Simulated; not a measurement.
Organic functional molecules: binding per atom (eV) at several levels, gas phase, relaxed structures. Binding counts from free atoms in the multiplicity of their measured ground term, without zero-point energy. A dash marks a value that wasn't run or was left out as unsound. The structures are stationary points that may keep the symmetry of their start. Correlated methods freeze inner cores and use unrestricted references for open shells.

```
                                                                                                         species    state            geometry  PBE-D4/def2-SVP  PBE-D4/def2-TZVP  PBE0-D4/def2-SVP  PBE0-D4/def2-TZVP  MP2/def2-SVP
                                                                                     perfluoropentacene (C22F14)  singlet  r2SCAN-D4/def2-SVP             6.11              5.94              5.84               5.69             –
                                                                                                  BCP (C26H20N2)  singlet     PBE-D4/def2-SVP             5.55              5.47              5.43               5.34          5.20
                                                                                   tetraphenylgermane (C24H20Ge)  singlet     PBE-D4/def2-SVP             5.39              5.31              5.28               5.20          5.07
                                                                              2,4,6-triphenyltriazine (C21H15N3)  singlet  r2SCAN-D4/def2-SVP             5.62              5.53              5.49               5.40          5.24
                                                                                               4CzIPN (C56H32N6)  singlet     PBE-D4/def2-SVP             5.90              5.79              5.75               5.65          5.51
COc1ccc(N(c2ccc(OC)cc2)c2ccc3c(c2)C2(c4ccccc4-c4ccccc42)c2cc(N(c4ccc(OC)cc4)c4ccc(OC)cc4)ccc2-3)cc1 (C53H42N2O4)  singlet     PBE-D4/def2-SVP             5.49              5.40              5.36               5.27          5.13
                                                                                            BODIPY (C13H15BF2N2)  singlet     PBE-D4/def2-SVP             5.16              5.08              5.05               4.96             –
                                                                         pillar[5]arene methyl ether (C45H50O10)  singlet     PBE-D4/def2-SVP             5.05              4.97              4.94               4.86          4.72
                                                                                     benzotrithiophene (C12H6S3)  singlet     PBE-D4/def2-SVP             5.62              5.55              5.47               5.41          5.23
```

Run times: 101 timed runs behind this (inputs of 21 to 105 atoms) needed 2.2 s to 2.8 min of wall time each (median 19 s), on 2 to 11 threads of various AMD EPYC, Arm Neoverse and Intel Xeon processors, plus one NVIDIA H100 GPU for 80 of the runs. Among them: PBE-D4/def2-TZVP single point (18 runs, 21 to 105 atoms), 4.7 to 46 s each on 2 to 11 threads, plus one NVIDIA H100 GPU for 16 of the runs; r2SCAN-D4/def2-SVP relaxation (2 runs, 36 to 39 atoms), 27 to 69 s each on 2 to 8 threads, plus one NVIDIA H100 GPU for one of the runs. Launch command of the longest: `dft run in.yaml --threads 8 --pin off --events-out ev --progress --plain --max-ram 19148MiB`. The times give a sense of scale, and aren't a controlled comparison. The hosts and some GPUs were shared with other jobs. The program was a development build.
